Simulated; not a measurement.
All-electron atom: I XLIV in [He] 2s1.5 2p6 3d0.5 (fractional occupations, a model configuration). Method: scalar-relativistic Kohn-Sham, SOGGA, spin-polarised, spherical densities, point nucleus; open shells are filled with parallel spins first (spin-orbit coupling, left out, can overturn this in heavy ions); computed with a radial shooting solver on a logarithmic mesh with Libxc functionals.

Local quantities along the radius. ELF = 1/(1 + alpha^2) is the electron localisation function; alpha = (tau - tau_W)/tau_unif compares the Pauli kinetic energy density with that of the uniform gas (summed over spins). tau is taken from the large components.

r (bohr),ELF,alpha
0.001463,1.000,0.02134
0.001816,1.000,0.02191
0.002254,0.999,0.02291
0.002797,0.999,0.02447
0.003472,0.999,0.02679
0.004343,0.999,0.03035
0.00539,0.999,0.03546
0.00669,0.998,0.04316
0.008303,0.997,0.05516
0.01031,0.994,0.07471
0.01279,0.988,0.1083
0.01587,0.972,0.1696
0.0197,0.924,0.2869
0.02445,0.791,0.5142
0.03035,0.548,0.9076
0.03766,0.355,1.348
0.04674,0.337,1.403
0.05848,0.495,1.010
0.07258,0.696,0.6614
0.09007,0.806,0.4914
0.1118,0.826,0.4585
0.1387,0.753,0.5734
0.1722,0.478,1.046
0.2137,0.130,2.590
0.2652,0.033,5.440
0.3292,0.015,8.167
0.4086,0.005,13.96
0.5071,0.001,35.37
0.6293,0.000,145.1
0.781,0.000,1064

On this mesh the ELF has minima near r = 0.042 bohr, which separate the shells, and maxima near 0.11 (0.83).

Timing: the run behind this took 0.15 s of wall time on one thread (processor not recorded).
